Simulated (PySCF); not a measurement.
Intended: C4H5Si, doublet, at a GFN2-xTB geometry, PySCF with CAMB3LYP/6-31G.

Here is a job for PySCF.
```python
from pyscf import gto, scf, dft

mol = gto.M(
    atom='''
C     0.450157   -1.249503   -0.253177
C    -0.851159   -1.190090   -0.474346
C    -1.451863    0.129664   -0.229754
C    -0.615959    1.090336    0.180268
Si    1.145825    0.400134    0.316118
H    -1.476325   -2.005144   -0.806906
H    -2.514400    0.262416   -0.387741
H    -0.955335    2.092226    0.387204
H     2.071071    0.995727   -0.643483
H     1.646384    0.370453    1.687323
''',
    basis='6-31g',
    charge=0,
    spin=1,
    verbose=4,
)

mf = dft.UKS(mol)
mf.xc = 'camb3lyp'
mf.omega = 0.6236
mf.kernel()
```

Output, abridged:

```
PySCF version 2.14.0

[INPUT] verbose = 4
[INPUT] num. atoms = 10
[INPUT] num. electrons = 43
[INPUT] charge = 0
[INPUT] spin (= nelec alpha-beta = 2S) = 1
[INPUT] symmetry False subgroup None
[INPUT] Mole.unit = angstrom
[INPUT] Symbol           X                Y                Z      unit          X                Y                Z       unit  Magmom
[INPUT]  1 C      0.450157000000  -1.249503000000  -0.253177000000 AA    0.850673443056  -2.361218461822  -0.478435191039 Bohr   0.0
[INPUT]  2 C     -0.851159000000  -1.190090000000  -0.474346000000 AA   -1.608457398459  -2.248944163584  -0.896384028283 Bohr   0.0
[INPUT]  3 C     -1.451863000000   0.129664000000  -0.229754000000 AA   -2.743623440389   0.245029448216  -0.434172136023 Bohr   0.0
[INPUT]  4 C     -0.615959000000   1.090336000000   0.180268000000 AA   -1.163993813961   2.060436423754   0.340657149023 Bohr   0.0
[INPUT]  5 Si     1.145825000000   0.400134000000   0.316118000000 AA    2.165295436680   0.756143673127   0.597376443045 Bohr   0.0
[INPUT]  6 H     -1.476325000000  -2.005144000000  -0.806906000000 AA   -2.789849920849  -3.789173000315  -1.524831348268 Bohr   0.0
[INPUT]  7 H     -2.514400000000   0.262416000000  -0.387741000000 AA   -4.751527367606   0.495894370704  -0.732724297265 Bohr   0.0
[INPUT]  8 H     -0.955335000000   2.092226000000   0.387204000000 AA   -1.805321507211   3.953734130694   0.731709514336 Bohr   0.0
[INPUT]  9 H      2.071071000000   0.995727000000  -0.643483000000 AA    3.913756974529   1.881651324835  -1.216006635813 Bohr   0.0
[INPUT] 10 H      1.646384000000   0.370453000000   1.687323000000 AA    3.111214855866   0.700054712024   3.188578353679 Bohr   0.0

nuclear repulsion = 191.649555655508
number of shells = 37
number of NR pGTOs = 154
number of NR cGTOs = 59
basis = 6-31g
ecp = {}

******** <class 'pyscf.dft.uks.UKS'> ********
method = UKS
initial guess = minao
damping factor = 0
level_shift factor = 0
DIIS = <class 'pyscf.scf.diis.CDIIS'>
diis_start_cycle = 1
diis_space = 8
diis_damp = 0
SCF conv_tol = 1e-09
SCF conv_tol_grad = None
SCF max_cycles = 50
direct_scf = True
direct_scf_tol = 1e-13
number electrons alpha = 22  beta = 21
XC library pyscf.dft.libxc version 7.1.2
    S. Lehtola, C. Steigemann, M. J. T. Oliveira, and M. A. L. Marques,  SoftwareX 7, 1–5 (2018)
XC functionals = camb3lyp
    T. Yanai, D. P. Tew, and N. C. Handy,  Chem. Phys. Lett. 393, 51 (2004)
radial grids:
    Treutler-Ahlrichs [JCP 102, 346 (1995); DOI:10.1063/1.469408] (M4) radial grids

becke partition: Becke, JCP 88, 2547 (1988); DOI:10.1063/1.454033
pruning grids: <function nwchem_prune>
grids dens level: 3
symmetrized grids: False
atomic radii adjust function: <function treutler_atomic_radii_adjust>
small_rho_cutoff = 0
Set gradient conv threshold to 3.16228e-05
tot grids = 124696
init E= -445.391841537389

cycle= 1 E= -444.509554710107  delta_E= 0.882  |g|= 0.187  |ddm|= 2.19
cycle= 2 E= -444.537935251911  delta_E= -0.0284  |g|= 0.104  |ddm|= 0.442
cycle= 3 E= -444.544526067191  delta_E= -0.00659  |g|= 0.0402  |ddm|= 0.153
cycle= 4 E= -444.545908057738  delta_E= -0.00138  |g|= 0.0195  |ddm|= 0.0745
cycle= 5 E= -444.546321571208  delta_E= -0.000414  |g|= 0.00753  |ddm|= 0.0327
cycle= 6 E= -444.546554117874  delta_E= -0.000233  |g|= 0.0054  |ddm|= 0.0247
cycle= 7 E= -444.546704148405  delta_E= -0.00015  |g|= 0.00446  |ddm|= 0.0202
cycle= 8 E= -444.546851247555  delta_E= -0.000147  |g|= 0.00337  |ddm|= 0.0243
cycle= 9 E= -444.546980592178  delta_E= -0.000129  |g|= 0.00219  |ddm|= 0.0302
cycle= 10 E= -444.54704746233  delta_E= -6.69e-05  |g|= 0.00133  |ddm|= 0.0268
cycle= 11 E= -444.547065650175  delta_E= -1.82e-05  |g|= 0.000885  |ddm|= 0.0123
cycle= 12 E= -444.547071845744  delta_E= -6.2e-06  |g|= 0.000512  |ddm|= 0.0071
cycle= 13 E= -444.547074244039  delta_E= -2.4e-06  |g|= 0.000305  |ddm|= 0.00522
cycle= 14 E= -444.547074548593  delta_E= -3.05e-07  |g|= 0.000191  |ddm|= 0.00146
cycle= 15 E= -444.547074665815  delta_E= -1.17e-07  |g|= 5.2e-05  |ddm|= 0.00124
cycle= 16 E= -444.54707466811  delta_E= -2.29e-09  |g|= 3.13e-05  |ddm|= 0.000188
cycle= 17 E= -444.5470746695  delta_E= -1.39e-09  |g|= 1.4e-05  |ddm|= 8.84e-05
cycle= 18 E= -444.54707466954  delta_E= -4e-11  |g|= 8.08e-06  |ddm|= 3.78e-05
Extra cycle  E= -444.547074669769  delta_E= -2.29e-10  |g|= 6.69e-06  |ddm|= 2.06e-05
converged SCF energy = -444.547074669769  <S^2> = 0.81678085  2S+1 = 2.0657017
```

### Question
Diagnose this run.

### Answer
Omega was given in inverse ångström, but PySCF reads inverse bohr. The run ends without an error, but with the wrong result: -444.54707 Eh against -444.60543 Eh for the correct input (36.62 kcal/mol). Signs: <S^2> 0.82 in place of 0.78. Mend: drop the line or give bohr^-1.
```diff
 mf.xc = 'camb3lyp'
-mf.omega = 0.6236
 mf.kernel()
```
